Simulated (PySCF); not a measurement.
# Bond curve of AtS

Set-up: PySCF, scalar-relativistic core potentials, basis sets At cc-pVTZ-PP with ECP60, S cc-pV(T+d)Z. Energies in eV from At + S in their ground configurations at the same level. All curves are PBE0. state 1: ²Π (doublet), unpaired electrons π ↑; state 2: ⁴Σ⁻ (quartet), unpaired electrons σ ↑, π ↑↑, a second solution, started from another occupation.

```csv
R (Å),state 1,state 2
2.071,-0.979,2.2616
2.167,-1.742,1.0686
2.264,-2.144,0.2553
2.336,-2.277,-0.1698
2.408,-2.308,-0.4730
2.480,-2.263,-0.6808
2.577,-2.121,-0.8449
2.697,-1.863,-0.9191
2.841,-1.497,-0.8850
3.034,-1.005,-0.7310
```

Task: Put a parabola through the three lowest points of the state 1 curve and estimate Re, k and ωe (reduced mass 27.75 u; 1 eV/Å² = 0.16022 mdyn/Å; ωe = 1302.8·√(k/μ) cm⁻¹).

Result: Through R = 2.336, 2.408, 2.48 Å the second-order coefficient is 7.33 eV/Å², so Re ≈ 2.401 Å, k ≈ 2.35 mdyn/Å and ωe ≈ 379 cm⁻¹. A polynomial fit of higher order to the unrounded PBE0 energies gives Re = 2.397 Å, k = 2.41 mdyn/Å, ωe = 384 cm⁻¹; anharmonicity and rounding make the difference.

The higher-order fit for each curve: state 1: Re = 2.397 Å, ωe = 384 cm⁻¹, De = 2.31 eV; state 2: Re = 2.722 Å, ωe = 241 cm⁻¹, minimum 0.92 eV below the ground-state fragments.

⟨S²⟩ of the unrestricted solution departs from its pure value on part of the curve, where spin states mix. Spin–orbit coupling is left out, which matters for elements this heavy, above all for dissociation energies. The state was picked by a PBE0 search and need not be the measured ground state.
